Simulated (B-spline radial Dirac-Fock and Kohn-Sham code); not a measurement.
These are calculated numbers from a radial finite-basis atomic code; the model is Dirac-Fock ΔSCF + Breit + QED. Free neutral atoms up to Cf, the lines Kα1, Kβ1, Lα1, Lβ1, Lβ2, Lγ1, Lℓ and Mα1 where both subshells are closed (so no Lα of most 3d metals and no Mα of most lanthanides); Na, Y were not searched.

Problem. Bk Lα1 is computed at 15305.0 eV. Which of the searched lines of other elements lie within 132 eV and could overlap it in an energy-dispersive spectrum?

Solution. Bi Lγ1 at 15243.5 eV (-61); Ra Lβ1 at 15233.5 eV (-72); Ac Lβ2 at 15224.9 eV (-80).
